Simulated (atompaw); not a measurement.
**Cutoff test, thorium, PAW (atompaw)**

thorium, PAW, made with atompaw 4.2.0.5 (PBE, scalar-relativistic). Core [Xe] 4f14 5d10, reference 5f0 6s2 6p6 6d2 7s1.5 7p0.5. Waves: 6s (bound): rc 2.75 bohr; 7s (bound): rc 2.25 bohr; 6p (bound): rc 2.70 bohr; 7p (bound): rc 3.00 bohr; 6d (bound): rc 3.00 bohr; 6d channel at 0.55 Ry: rc 3.00 bohr; 5f (bound, empty): rc 3.00 bohr; 5f channel at 4.2 Ry: rc 2.00 bohr. Local part: troulliermartins scheme with l = 4 at -0.5 Ry, radius 2.10 bohr. Core correction: smooth core density matched at 2.50 bohr. Augmentation charge: besselshape compensation charge, radius 2.35 bohr; PAW radius 3.00 bohr; waves and projectors: custom polynom vanderbiltortho.

The pseudo-atom Hamiltonian at the reference potential is diagonalised in spherical Bessel functions j_l(qr) that vanish at 20 bohr, with q² up to the cutoff. All-electron valence levels (Ry): 6s -3.4227, 7s -0.3550, 6p -1.7639, 7p -0.1154, 6d -0.2658, 5f -0.3284.

Q: How do the lowest levels (Ry) of each channel move with the cutoff, and are there ghosts?

A:

```tsv
cutoff (Ry)	s #1	s #2	s #3	p #1	p #2	p #3	d #1	d #2	f #1	Σ f·Δε (mRy)
8	-10.0763	-3.4190	-0.3544	-1.7574	-0.1152	0.0306	-0.2647	0.0284	-0.1878	50.0
10	-10.2920	-3.4211	-0.3546	-1.7631	-0.1153	0.0305	-0.2655	0.0284	-0.3065	9.2
12	-10.2961	-3.4223	-0.3547	-1.7634	-0.1153	0.0305	-0.2655	0.0284	-0.3257	5.1
15	-10.3251	-3.4226	-0.3549	-1.7636	-0.1154	0.0305	-0.2656	0.0284	-0.3269	2.2
18	-10.4042	-3.4226	-0.3550	-1.7638	-0.1154	0.0305	-0.2657	0.0284	-0.3275	0.7
21	-10.4529	-3.4226	-0.3550	-1.7639	-0.1154	0.0305	-0.2657	0.0284	-0.3281	0.2
25	-10.4877	-3.4227	-0.3550	-1.7639	-0.1154	0.0305	-0.2657	0.0284	-0.3283	0.2
400	-10.5245	-3.4227	-0.3550	-1.7639	-0.1154	0.0305	-0.2658	0.0284	-0.3284	0.0
```

Result: ghost state, extra bound levels that the all-electron valence spectrum of the same l lacks: s at -143.2 eV (a true bound ghost makes a file unfit for plane-wave use); 10 mRy is reached at 10 Ry and 1 mRy at 18 Ry.

Time and hardware: the atompaw run behind this needed 14 s on one thread (processor not recorded).
